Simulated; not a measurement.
The numbers below are computed, except where a source is named.
Dispersion coefficients C6 (hartree bohr^6) between ground-configuration atoms and ions, from the Casimir-Polder integral (3/pi) of alpha_A(iw) alpha_B(iw). Code: a radial shooting solver on a logarithmic mesh with Libxc functionals. Model: scalar-relativistic Kohn-Sham, LDA (Slater exchange, VWN5 correlation), spin-polarised, spherical densities, finite nucleus; open shells are filled with parallel spins first (spin-orbit coupling, left out, can overturn this in heavy ions); Fermi nuclear charge, rms radius of each element as measured or else 0.836 A^(1/3) + 0.57 fm. Response by self-consistent Sternheimer equations with the Hartree and adiabatic LDA kernel, the relativistic mass of each level held fixed and spin-orbit coupling left out. For heavy and open-shell atoms this level of theory can miss by tens of per cent.

| C6 | Kr+ | Rf | Nb | Bi | Ca3+ | Ga | Te+ |
|---|---|---|---|---|---|---|---|
| Kr+ | 67.46 |  |  |  |  |  |  |
| Rf | 250.3 | 1222 |  |  |  |  |  |
| Nb | 216.1 | 1088 | 973.8 |  |  |  |  |
| Bi | 196.9 | 884.4 | 781.9 | 660.0 |  |  |  |
| Ca3+ | 20.62 | 68.76 | 58.34 | 55.37 | 6.826 |  |  |
| Ga | 154.8 | 768.7 | 686.8 | 556.0 | 41.72 | 485.5 |  |
| Te+ | 111.2 | 446.9 | 389.6 | 344.5 | 32.68 | 278.7 | 188.2 |

Static polarisabilities (bohr^3): Kr+ ([Ar] 3d10 4s2 4p5) 10.92, Rf ([Rn] 5f14 6d2 7s2) 101.2, Nb ([Kr] 4d4 5s1) 88.00, Bi ([Hg] 6p3) 54.84, Ca3+ ([Ne] 3s2 3p5) 2.536, Ga ([Ar] 3d10 4s2 4p1) 59.45, Te+ ([Kr] 4d10 5s2 5p3) 22.22. The combination rule 2 Ca Cb / ((alpha_b/alpha_a) Ca + (alpha_a/alpha_b) Cb) gives 31.62 for Te+-Ca3+, against 32.68 from the integral.

Timing: 7 timed runs behind this took 0.41 to 2.2 s of wall time each (median 1 s), on one thread (processor not recorded).
